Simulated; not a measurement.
All-electron atom: Yb II in [Xe] 4f14 6s1.

Calculated with a radial shooting solver on a logarithmic mesh with Libxc functionals: scalar-relativistic Kohn-Sham, PBE, spin-polarised, spherical densities, finite nucleus; open shells are filled with parallel spins first (spin-orbit coupling, left out, can overturn this in heavy ions); Fermi nuclear charge, rms radius 5.3108 fm.

Energy parts (eV):
total: -382535.18
kinetic: 416765.62
electron-nucleus: -941109.42
Hartree: 149771.08
exchange-correlation: -7962.47

Orbitals (lengths in bohr, moments of r in powers of bohr; r(max) is where P^2 peaks):
| orbital | occ. | eigenvalue (eV) | r(max) | <r^4> |
|---|---|---|---|---|
| 1s up | 1 | -61233.85 | 0.01237 | 7.557e-07 |
| 1s down | 1 | -61233.84 | 0.01237 | 7.557e-07 |
| 2s up | 1 | -10380.60 | 0.07059 | 0.0001162 |
| 2s down | 1 | -10380.60 | 0.07059 | 0.0001162 |
| 2p up | 3 | -9151.041 | 0.05756 | 0.00008918 |
| 2p down | 3 | -9151.036 | 0.05756 | 0.00008918 |
| 3s down | 1 | -2344.936 | 0.1994 | 0.004343 |
| 3s up | 1 | -2344.931 | 0.1994 | 0.004343 |
| 3p down | 3 | -1974.146 | 0.1966 | 0.004611 |
| 3p up | 3 | -1974.141 | 0.1966 | 0.004611 |
| 3d down | 5 | -1522.347 | 0.1603 | 0.003595 |
| 3d up | 5 | -1522.344 | 0.1603 | 0.003595 |
| 4s down | 1 | -466.6597 | 0.4551 | 0.1052 |
| 4s up | 1 | -466.6497 | 0.4551 | 0.1052 |
| 4p down | 3 | -344.9366 | 0.4763 | 0.1401 |
| 4p up | 3 | -344.9287 | 0.4763 | 0.1401 |
| 4d down | 5 | -184.6211 | 0.4910 | 0.2176 |
| 4d up | 5 | -184.6177 | 0.4910 | 0.2176 |
| 5s up | 1 | -61.7148 | 1.071 | 4.100 |
| 5s down | 1 | -61.6469 | 1.071 | 4.068 |
| 5p up | 3 | -34.2591 | 1.233 | 9.286 |
| 5p down | 3 | -34.1139 | 1.232 | 9.062 |
| 4f up | 7 | -9.7299 | 0.4834 | 2.979 |
| 4f down | 7 | -9.6974 | 0.4833 | 2.680 |
| 6s up | 1 | -9.6253 | 3.071 | 298.1 |
| 6s down | 0 | -8.7180 | 3.034 | 277.6 |

The highest occupied level is 6s up at -9.625 eV. Spin moment in Bohr magnetons: 1. The density falls to 0.001 e/bohr^3 at r = 4.32 bohr. The spin density at the nucleus is 47.59 e/bohr^3 (1s 0.17, 2s 0.05, 3s 0.11, 4s -0.04, 5s -0.90, 6s 48.20). For comparison, the ionisation energy in NIST's Atomic Spectra Database is 12.179 eV (measured). In exact Kohn-Sham theory the highest level is minus the ionisation energy, but local and semilocal functionals leave it too shallow, through self-interaction and a potential that decays too fast; potentials with the right tail come closer. Summed over all electrons, <r^2> = 50.66 bohr^2, which gives a Langevin (diamagnetic) susceptibility term of -40.1 x 10^-6 cm^3/mol.

Run on one thread of a shared host, so times are rough (Arm Neoverse N1): 0.42 s of CPU time, 0.42 s wall, 18 iterations on 2360 mesh points.
